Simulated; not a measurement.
The gradient vanishes at this geometry of BHN (charge -1), reached from a start meant as [BHN]− (point group C∞v).

```xyz
3

B      1.1940    -0.0012     0.0128
N     -0.0976    -0.0005    -0.0013
H     -1.0964     0.0017    -0.0115
```
Charge -1, spin multiplicity 1.

Q: Is this stationary point a minimum or a saddle point for frozen-core MP2/def2-TZVPD, restricted? Give the evidence from the Hessian.

A: Minimum. Vibrational wavenumbers (cm⁻¹): 212, 213, 1611, 3772. Another start of this set ends 12.4 kcal/mol lower at this level (the intended structure, bonds B1–N2, B1–H3; C∞v).
